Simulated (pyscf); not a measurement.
# Elimination: H₃Si–Se–Bi(Cl)–Cl → H₃Si–Cl + Cl–Bi=Se

Gas phase, singlet surface, charge 0. Bonds broken: Cl1–Bi2, Se4–Si5. Bonds formed: Cl1–Si5. Single points on ωB97X-D3(BJ)/def2-SVP structures (PySCF, gas phase).

Transition state (Å):

```xyz
8

Cl     0.1856     0.8764     1.2847
Bi    -1.7674    -0.8686     1.6359
Cl    -0.3122    -2.7247     0.9332
Se    -2.5189     0.0482    -0.5316
Si    -0.0432     0.9828    -1.0272
H      1.2421     1.7479    -0.9170
H      0.3039    -0.3551    -1.5523
H     -0.8559     1.9013    -1.8673
```

One imaginary mode, 251i cm⁻¹; descent along it reached the two sides named, in the forms told below.

```json
[
 {"bond": "Cl1–Bi2", "change": "breaks", "reactant side (Å)": "2.454", "saddle": "2.6", "product side": "3.0"},
 {"bond": "Se4–Si5", "change": "breaks", "reactant side (Å)": "2.289", "saddle": "2.7", "product side": "3.7"},
 {"bond": "Cl1–Si5", "change": "forms", "reactant side (Å)": "3.5", "saddle": "2.326", "product side": "2.116"}
]
```

Electronic energies relative to the reactant's lowest minimum found (eV):

| level | barrier | reaction energy | reverse barrier |
|---|---|---|---|
| ωB97X-D3(BJ)/def2-TZVP | 1.45 | +1.43 | 0.03 |
| PBE/def2-TZVP | 1.21 | +0.83 | 0.38 |
| r²SCAN/def2-TZVP | 1.33 | +0.97 | 0.35 |
| B3LYP-D3(BJ)/def2-TZVP | 1.37 | +1.01 | 0.36 |
| PBE0-D3(BJ)/def2-TZVP | 1.34 | +1.11 | 0.23 |
| M06-2X/def2-TZVP | 1.39 | +1.05 | 0.34 |
| ωB97M-D3(BJ)/def2-TZVP | 1.41 | +1.02 | 0.39 |
| HF/def2-TZVP | 1.75 | +0.68 | 1.07 |

With ωB97M-D3(BJ)/def2-TZVP energies and thermal terms (ideal gas, 1 atm, RRHO with modes under 100 cm⁻¹ raised to 100, one conformer, R ln 2 for chiral ones without a mode under 150 cm⁻¹), in eV:

```tsv
T (K)	ΔH‡	ΔG‡	ΔH	ΔG
298	1.39	1.43	+0.97	+0.48
600	1.36	1.49	+0.92	+0.01
900	1.33	1.56	+0.87	-0.43
1200	1.31	1.63	+0.81	-0.86
```

On the product side the descent ends in an adduct with a Bi–Cl contact, 0.39 eV under the separated species and 0.42 eV under the saddle at ωB97X-D3(BJ)/def2-TZVP. That level is an outlier for the separated products: it puts the reaction energy at +1.43 eV, where all others give +0.68 to +1.11 eV, though its forward barrier is in line with the other functionals. Its reverse barrier of 0.03 eV and the adduct's depth under the separated species are therefore doubtful. What is counted as broken (Bi–Cl) persists as a longer contact in the product adduct; parting that adduct is a step of its own. One saddle was located; it need not be the lowest between these sides. Elements up to Kr have no core potential and no relativistic terms here. Elements past Kr carry the def2 core potentials, without spin-orbit coupling.
